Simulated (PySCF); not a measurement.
Two species compared at the same levels of theory.

First species: C8H9 (charge +1).
InChI=1S/C8H9/c1-4-6-8(3)7-5-2/h1H,6H2,2-3H3/q+1

Second species: C5H8NPS.
Cartesian coordinates in Å at the GFN2-xTB level; atoms count from 1:
```xyz
16
C5H8NPS angstrom
C     -1.3421    1.2648   -0.6733
N     -0.8027   -0.0104   -0.2683
C     -1.6721   -0.8767    0.4929
C      0.5474   -0.1119   -0.0616
C      1.2043   -1.1254    0.5785
P      2.9615   -1.0771    0.6303
C      3.0520    0.3907   -0.2176
S      1.5808    1.1296   -0.7171
H     -0.7896    1.6350   -1.5374
H     -2.3838    1.1365   -0.9615
H     -1.2845    2.0159    0.1245
H     -1.4104   -1.9176    0.3020
H     -1.6077   -0.6897    1.5717
H     -2.6983   -0.7171    0.1692
H      0.6821   -1.9475    1.0369
H      3.9554    0.9098   -0.4806
```

Levels: B3LYP/def2-SVPD for HOMO energy, LUMO energy, HOMO–LUMO gap, static isotropic polarisability and electronic spatial extent ⟨r²⟩ about the centre of nuclear charge; TDDFT B3LYP/def2-SVPD for lowest singlet excitation; TDA B3LYP/def2-SVPD for lowest triplet excitation (Tamm–Dancoff); GFN2-xTB for rotational constant A and rotational constant C. Geometries: GFN2-xTB. Each structure is a single optimised conformer of the isolated species, non-relativistic unless stated; the electronic structure was computed with PySCF and density fitting.

The conformers computed, where there is a choice (atom-mapped SMILES and torsion angles):
- `[CH:1]#[C:2][CH2:3][C+:4]([CH3:5])[C:6]#[C:7][CH3:8]`: C2–C3–C4–C5 -1°
- `[CH3:1][N:2]([CH3:3])[c:4]1[cH:5][p:6][cH:7][s:8]1`: C1–N2–C4–C5 165°

(1) Which of the two has the higher HOMO energy, and by how much?

(2) Which of the two has the higher rotational constant C, and by how much?

(3) Which has the higher static isotropic polarisability?

(4) Which of the two has the higher T1 energy, and by how much?

(5) Which of the two has the higher HOMO–LUMO gap, and by how much?

(6) Which has the higher ⟨r²⟩?

(7) Which has the higher LUMO energy?

(8) Which has the higher rotational constant A?

Results:

(1) The second: -5.51 eV against -11.72 eV, a difference of 6.21 eV.

(2) The second: 0.813 GHz against 0.767 GHz, a difference of 0.046 GHz.

(3) The second: 113.0 au against 103.1 au, a difference of 9.9 au.

(4) The second: 2.73 eV against 2.11 eV, a difference of 0.62 eV.

(5) The second: 4.44 eV against 3.07 eV, a difference of 1.37 eV.

(6) The first: 1433 bohr² against 1385 bohr², a difference of 48 bohr².

(7) The second: -1.07 eV against -8.65 eV, a difference of 7.58 eV.

(8) The first: 7.099 GHz against 2.823 GHz, a difference of 4.276 GHz.

On the first: The principal polarisabilities are 57.0, 73.1 and 179.3 au; their mean is the isotropic value. The polarisability is 15.29 Å³ as a volume (1 au = 0.148185 Å³), or 1.84 au for each of the 56 electrons.

On the second: S1 lies 0.43 eV below the HOMO–LUMO gap; its leading configuration is HOMO→LUMO, weight 0.95. No computed singlet falls in the visible range (750 to 380 nm, 1.65 to 3.26 eV); S1 lies 0.75 eV above its blue end.

Timing: of two timed runs behind this (TDDFT B3LYP/def2-SVPD; inputs of 16 to 17 atoms), the shorter took 32 s of wall time and the longer 41 s, on one thread of Intel Xeon 6975P-C (where recorded). Some hosts were shared with other jobs.
